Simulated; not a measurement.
The numbers below are computed, except where a source is named.
All-electron atom: Hs IV in [Rn] 5f14 6d4 7s1. Code: a radial shooting solver on a logarithmic mesh with Libxc functionals. Model: scalar-relativistic Kohn-Sham, PBEsol, spin-polarised, spherical densities, finite nucleus; open shells are filled with parallel spins first (spin-orbit coupling, left out, can overturn this in heavy ions); Fermi nuclear charge, rms radius 5.97 fm (estimated from 0.836 A^(1/3) + 0.57 fm).

Radial electron density D(r) = 4 pi r^2 rho(r):

r (bohr),D(r) (e/bohr),spin D(r)
0.0007383,39.34,0.00185
0.0008595,46.39,0.00216
0.001001,54.43,0.00251
0.001165,63.48,0.00288
0.001356,73.55,0.00328
0.001591,85.18,0.00370
0.001853,97.06,0.00410
0.002157,109.5,0.00446
0.002511,122.1,0.00475
0.002923,134.4,0.00492
0.00343,146.3,0.00493
0.003993,155.8,0.00471
0.004649,162.8,0.00423
0.005412,166.5,0.00345
0.006351,166.5,0.00232
0.007393,162.9,0.00105
0.008607,156.5,-0.000260
0.01002,149.0,-0.00134
0.01166,143.1,-0.00182
0.01369,141.6,-0.00119
0.01594,147.5,0.000928
0.01855,161.3,0.00493
0.0216,181.5,0.0111
0.02514,203.1,0.0197
0.0295,219.7,0.0322
0.03435,223.2,0.0487
0.03999,212.7,0.0714
0.04655,194.1,0.101
0.05419,179.1,0.135
0.0636,179.4,0.163
0.07404,196.4,0.164
0.08619,216.4,0.124
0.1003,220.2,0.0504
0.1168,199.5,-0.0157
0.1371,165.8,-0.00851
0.1596,148.4,0.0968
0.1858,155.7,0.233
0.2163,169.5,0.277
0.2518,162.7,0.175
0.2955,127.0,0.0352
0.344,88.46,0.0695
0.4004,68.30,0.308
0.4662,66.59,0.542
0.5427,67.60,0.522
0.6369,60.12,0.235
0.7414,47.22,0.0295
0.8631,34.96,0.232
1.005,25.79,0.938
1.179,18.54,1.99
1.373,12.96,2.88
1.598,8.538,3.29
1.86,5.355,3.10
2.166,3.207,2.43
2.542,1.713,1.52
2.959,0.8152,0.776
3.445,0.3177,0.312
4.01,0.09699,0.0964
4.668,0.02197,0.0219
5.478,0.003108,0.00311
6.378,0.0003137,0.000314

D(r) has 5 maxima, at r = 0.00586, 0.0330, 0.0956, 0.225, 0.521 bohr, and minima at 0.0132, 0.0587, 0.163, 0.437 bohr, inside which lie 1.79, 10.59, 30.28, 62.92 electrons.

The calculation behind this needed 0.39 s (wall time) on one thread (processor not recorded).
